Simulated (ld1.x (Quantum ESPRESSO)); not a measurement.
## Building the RRKJ potential for Mo (Z = 42) (LDA (PZ), scalar-relativistic).

| Quantity | Value |
| --- | --- |
| Element | molybdenum |
| Generator | ld1.x (Quantum ESPRESSO) 7.5 |
| Type | norm-conserving RRKJ (Kleinman–Bylander form) |
| Functional | LDA (PZ) |
| Relativity | scalar-relativistic |
| Frozen core | [Ar] 3d10 4s2 |
| Valence charge | 12 |
| Reference configuration | 4p6 4d5 5s1 5p0 |
| Partial waves | 5s (bound): rc 1.30 bohr; 4p (bound): rc 1.15 bohr; 4d (bound): rc 2.50 bohr |
| Local potential | all-electron potential smoothed inside 1.80 bohr (lloc = -1) |
| Core correction | none |
| rho0 | 0.01 |

All-electron outer shells of the reference configuration (LDA (PZ), scalar-relativistic, ld1.x):

| shell | level (eV) | outermost node (bohr) | outermost maximum (bohr) |
| --- | --- | --- | --- |
| 3d | -221.32 | – | 0.32 |
| 4s | -64.42 | 0.51 | 0.99 |
| 4p | -38.59 | 0.52 | 1.06 |
| 5s | -4.33 | 1.34 | 2.93 |
| 4d | -3.94 | 0.53 | 1.38 |
| 5p | -1.16 | 1.54 | 4.05 |

(1) Does this generation succeed?

## Answers

(1) No. ld1.x (Quantum ESPRESSO) 7.5 stopped with "compute_phi: phi has nodes before r_c": the RRKJ expansion in Bessel functions gave a pseudo-wave with a node inside its radius. The 5s radius of 1.30 bohr lies inside the outermost node of the all-electron wave at 1.34 bohr. Before that it printed "This function has    1 nodes for 0 < r <    1.300".

Time and hardware: the calculation behind this lasted 0.1 s of wall time on one thread (processor not recorded).
